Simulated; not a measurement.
Geometry (Å), basis cc-pVTZ:
```xyz
8

C     -1.97147     0.00615    -0.66257
C     -0.75363    -0.06506    -1.11009
C      0.64181    -0.07852    -0.75701
Cl     0.89331     0.05834     1.07722
H     -2.83343    -0.02014    -1.32057
H     -2.16927     0.09607     0.40617
H      1.18428     0.76444    -1.17983
H      1.13191    -1.00757    -1.04042
```

Output of a run of the program:

```
Functional definition: HF
integrals: 0.99 GiB planned
1030 factors; integrals over basis functions are off by at most 1.1e-3 eV
mean field: 0.70 GiB planned
mean field evaluation 1: about -15655.0666 eV, gradient 1.8e1 eV
mean field evaluation 2: about -15655.0716 eV, gradient 1.8e1 eV
mean field evaluation 4: about -15657.4906 eV, gradient 3.0e0 eV
mean field evaluation 8: about -15657.6568 eV, gradient 5.2e-1 eV
mean field evaluation 16: about -15657.7048 eV, gradient 2.7e-6 eV
mean field evaluation 32: about -15653.2999 eV, gradient 3.4e-3 eV
mean field evaluation 64: about -15649.0715 eV, gradient 2.3e0 eV
mean field evaluation 96: about -15653.2985 eV, gradient 2.8e-1 eV
mean field -15657.70475103 eV, -575.4100364268 hartree, gradient 2.7e-6 eV, S^2 0.917406; 2 other end points of the search recorded, 0 dependent functions left out
determinant -15657.70475103 eV, -575.4100364268 hartree, with singles and doubles -15676.65367872 eV, -576.1063966753 hartree
determinant -15654.90555433 eV, -575.3071678454 hartree, with singles and doubles -15673.60967239 eV, -575.9945315062 hartree
8 core orbitals not correlated
reference -15657.70475103 eV, -575.4100364268 hartree; 12, 11 occupied and 160, 161 virtual orbitals, 1030 factors
second order -17.37203755 eV of doubles, -0.00000000 eV of singles
coupled cluster: 2.82 GiB planned
cycle   1  -18.74101618 eV  change    -1.2e0 eV  update   2.6e-2
cycle   2  -18.78384108 eV  change   -4.3e-2 eV  update   6.5e-3
cycle   3  -18.78360279 eV  change    2.4e-4 eV  update   3.4e-3
cycle   4  -18.78821584 eV  change   -4.6e-3 eV  update   1.7e-3
cycle   5  -18.79077250 eV  change   -2.6e-3 eV  update   8.8e-4
cycle   6  -18.79197332 eV  change   -1.2e-3 eV  update   3.3e-4
cycle   7  -18.79232278 eV  change   -3.5e-4 eV  update   1.1e-4
cycle   8  -18.79240447 eV  change   -8.2e-5 eV  update   4.8e-5
cycle   9  -18.79241044 eV  change   -6.0e-6 eV  update   2.1e-5
coupled cluster: 2.84 GiB planned
perturbative correction -0.84572728 eV, -0.0310799043 hartree
Total energy: -15677.34288875 eV, -576.1317246768 hartree
```

**Question.** Write an input that produces this run.

**Answer.** Several could match; the one computed here: 
Input:
```yaml
crystal:
  periodic: [false, false, false]
  atoms:
    - {symbol: C, position_ang: [-1.97147361, 0.00614513, -0.66257266]}
    - {symbol: C, position_ang: [-0.75363017, -0.06505624, -1.11008578]}
    - {symbol: C, position_ang: [0.64181413, -0.07852444, -0.75701341]}
    - {symbol: Cl, position_ang: [0.89330899, 0.05834195, 1.07721629]}
    - {symbol: H, position_ang: [-2.83343467, -0.02014323, -1.32057027]}
    - {symbol: H, position_ang: [-2.16926953, 0.09606979, 0.40616999]}
    - {symbol: H, position_ang: [1.18428197, 0.76444278, -1.17982533]}
    - {symbol: H, position_ang: [1.13190735, -1.00756920, -1.04042031]}
basis:
  gaussian:
    orbitals: cc-pVTZ
magnetization: {spin_polarized: true, initial_magnetization: 1}
correlation: {method: ccsd_t, electrons: outside_noble_gas}
```

The determinant is spin-contaminated: <S^2> is 0.92 against 0.75 for a pure state.
